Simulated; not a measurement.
Reactions of CH8OSSi2, SMILES `[SiH3]OCS[SiH3]`.

Calculated with an electronic-structure code (gas phase, PBE0-D4/def2-TZVP geometries, no zero-point term in ΔE). CCSD(T)/CBS adds triple-zeta CCSD(T) − MP2 to the extrapolated MP2 energy (def2 sets, frozen cores). This one scheme is used for every species. Double bonds are as drawn, so ΔE can hold a change between cis and trans. DFT in def2-TZVPP. B3LYP here is the variant with VWN-RPA as its local correlation; programs differ in this. For Ga outer-core shells are correlated without core-valence functions, which leaves a few kJ/mol of doubt a bond. Scalar relativity is left out up to krypton. One conformer a species, not always the lowest.

```
                                                                        reaction  CCSD(T)/CBS(def2) (eV)
           `[SiH3]OCS[SiH3]` + `O[SiH](S)Cl` → `[SiH3]O[SiH](S)Cl` + `[SiH3]OCS`                   -0.48
                               `[SiH3]OCS[SiH3]` + CH₄ → `CCO[SiH3]` + `[SiH3]S`                   -0.10
             `[SiH3]OCS[SiH3]` + `CNB[SiH3]` → `CN([SiH3])B[SiH3]` + `OCS[SiH3]`                    0.55
                 `[SiH3]OCS[SiH3]` + `C[SiH2]O` → `C[SiH2]O[SiH3]` + `OCS[SiH3]`                   -0.25
                 `[SiH3]OCS[SiH3]` + `O[SiH2]F` → `F[SiH2]O[SiH3]` + `[SiH3]OCS`                       ?
     `[SiH3]OCS[SiH3]` + `[SiH3]/C=C/Cl` → `[SiH3]/C=C(\[SiH3])Cl` + `[SiH3]OCS`                    0.64
`[SiH3]OCS[SiH3]` + `[OH][Ga]([OH])[F]` → `[OH][Ga]([F])[O][SiH3]` + `OCS[SiH3]`                       ?
```

Task: Fill in the missing values. (Best estimate.)

Result: Computed: `[SiH3]OCS[SiH3]` + `O[SiH2]F` → `F[SiH2]O[SiH3]` + `[SiH3]OCS`: -0.48 eV; `[SiH3]OCS[SiH3]` + `[OH][Ga]([OH])[F]` → `[OH][Ga]([F])[O][SiH3]` + `OCS[SiH3]`: -0.16 eV.

Largest T1 diagnostic: 0.014, for `[OH][Ga]([OH])[F]`.

Wall times of runs on species here (5 to 15 atoms): PBE0-D4/def2-TZVPP single point (18 runs), 0.25 to 6.5 s each; PBE0-D4/def2-TZVP vibrational analysis (15 runs), 1.7 s to 6.1 min each. They ran on 2 to 4 threads of various AMD EPYC, Arm Neoverse and Intel Xeon processors (where recorded). Some hosts were shared, so the times are rough. The program was a development build.
